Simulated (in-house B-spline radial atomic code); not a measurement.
## Rf IX (Rf8+): [Rn] (5f5/2)2 (5f7/2)8 (an excited or competing configuration)

Method: Dirac-Hartree-Fock, average of the jj configuration, Fermi nucleus of rms radius 5.95324 fm. Calculated with a radial B-spline atomic code at the basis-set limit.

Screening seen three ways: the hydrogenic charge with the same mean radius, Z_r = [3n² - l(l+1)]/(2<r>), the one with the same energy, Z_e = n√(-2ε), and Slater's rules. Values are occupation-weighted means over j. An effective charge above Z reflects the relativistic contraction of the inner shells.

```json
{"shell": "1s", "electrons": "2", "ε (eV)": "-158200", "<r> (bohr)": "0.01124", "Z_r": "133.40", "Z_e": "107.83", "Slater": "103.70"}
{"shell": "2s", "electrons": "2", "ε (eV)": "-31360", "<r> (bohr)": "0.04624", "Z_r": "129.76", "Z_e": "96.02", "Slater": "99.85"}
{"shell": "2p", "electrons": "6", "ε (eV)": "-25568", "<r> (bohr)": "0.04467", "Z_r": "111.94", "Z_e": "86.70", "Slater": "99.85"}
{"shell": "3s", "electrons": "2", "ε (eV)": "-8413.1", "<r> (bohr)": "0.1213", "Z_r": "111.28", "Z_e": "74.60", "Slater": "92.75"}
{"shell": "3p", "electrons": "6", "ε (eV)": "-6804.6", "<r> (bohr)": "0.1273", "Z_r": "98.21", "Z_e": "67.09", "Slater": "92.75"}
{"shell": "3d", "electrons": "10", "ε (eV)": "-5335.4", "<r> (bohr)": "0.1188", "Z_r": "88.37", "Z_e": "59.41", "Slater": "82.85"}
{"shell": "4s", "electrons": "2", "ε (eV)": "-2441.2", "<r> (bohr)": "0.2611", "Z_r": "91.92", "Z_e": "53.58", "Slater": "76.25"}
{"shell": "4p", "electrons": "6", "ε (eV)": "-1903.2", "<r> (bohr)": "0.2836", "Z_r": "81.10", "Z_e": "47.31", "Slater": "76.25"}
{"shell": "4d", "electrons": "10", "ε (eV)": "-1354.1", "<r> (bohr)": "0.2961", "Z_r": "70.92", "Z_e": "39.91", "Slater": "64.85"}
{"shell": "4f", "electrons": "14", "ε (eV)": "-862.12", "<r> (bohr)": "0.2848", "Z_r": "63.20", "Z_e": "31.84", "Slater": "53.45"}
{"shell": "5s", "electrons": "2", "ε (eV)": "-696.63", "<r> (bohr)": "0.5278", "Z_r": "71.06", "Z_e": "35.78", "Slater": "46.35"}
{"shell": "5p", "electrons": "6", "ε (eV)": "-516.42", "<r> (bohr)": "0.5929", "Z_r": "61.57", "Z_e": "30.80", "Slater": "46.35"}
{"shell": "5d", "electrons": "10", "ε (eV)": "-320.75", "<r> (bohr)": "0.6817", "Z_r": "50.61", "Z_e": "24.28", "Slater": "32.85"}
{"shell": "6s", "electrons": "2", "ε (eV)": "-206.86", "<r> (bohr)": "1.091", "Z_r": "49.49", "Z_e": "23.40", "Slater": "17.75"}
{"shell": "6p", "electrons": "6", "ε (eV)": "-152.03", "<r> (bohr)": "1.278", "Z_r": "41.46", "Z_e": "20.06", "Slater": "17.75"}
{"shell": "5f", "electrons": "10", "ε (eV)": "-150.15", "<r> (bohr)": "0.8482", "Z_r": "37.14", "Z_e": "16.61", "Slater": "22.85"}
```

The least bound orbital is 6p3/2 at -142.7 eV, and it is also the most diffuse (<r> = 1.336 bohr).

For the 1s electron the small component carries 17.1 % of the norm, the zero-frequency Breit interaction raises the level by 794.1 eV, self-energy by 590.1 eV, and vacuum polarisation lowers it by 179.7 eV.

Cost: the run behind this needed 1.2 s of wall time on one thread (processor not recorded).
